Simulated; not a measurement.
Gas-phase electronic energies from the program, PBE0-D4/def2-TZVP geometries. CBS: MP2 limit from def2 TZ/QZ plus the TZ coupled-cluster correction, frozen cores. DFT in def2-TZVPP. For Ge outer-core shells are correlated without core-valence functions, which leaves a few kJ/mol of doubt a bond. Scalar relativity is left out up to krypton. Each species was taken in one conformer, which may not be the lowest.

Reaction (germylene formation by 1,1-elimination): `C[CH](O)[GeH3]` → `[GeH2]` + `CCO`

```json
{"species": "`C[CH](O)[GeH3]`", "r2SCANh-D4 energy (Eh)": "-2233.18460"}
{"species": "`[GeH2]`", "r2SCANh-D4 energy (Eh)": "-2078.11876"}
{"species": "`CCO`", "r2SCANh-D4 energy (Eh)": "-155.00776"}
```

Problem. Work out ΔE.

Solution. ΔE = (-2078.11876) + (-155.00776) − (-2233.18460) = 0.05808 Eh = +152.5 kJ/mol. CCSD(T)/CBS gives +143.5 kJ/mol.

Largest T1 diagnostic among the species: 0.012.

From PBE to PBE0 (25 % exact exchange), in def2-TZVPP and without D4, ΔE moves by +8.0 kJ/mol. Leaving LDA and LC-ωPBE aside and taking each functional with its dispersion term where it has one, the values, not all of them listed here, spread over 42.2 kJ/mol, from BLYP-D4 to PBE-QIDH. LDA lies +48.1 kJ/mol from PBE without D4.

Wall times of runs on species here (3 to 12 atoms): BLYP-D4/def2-TZVPP single point (3 runs), 0.45 to 1.6 s each; PBE0-D4/def2-TZVP vibrational analysis (3 runs), 3 s to 1.9 min each. They ran on 2 to 4 threads of Intel Xeon Platinum 8488C (where recorded). Some hosts were shared with other jobs. The program was a development build.
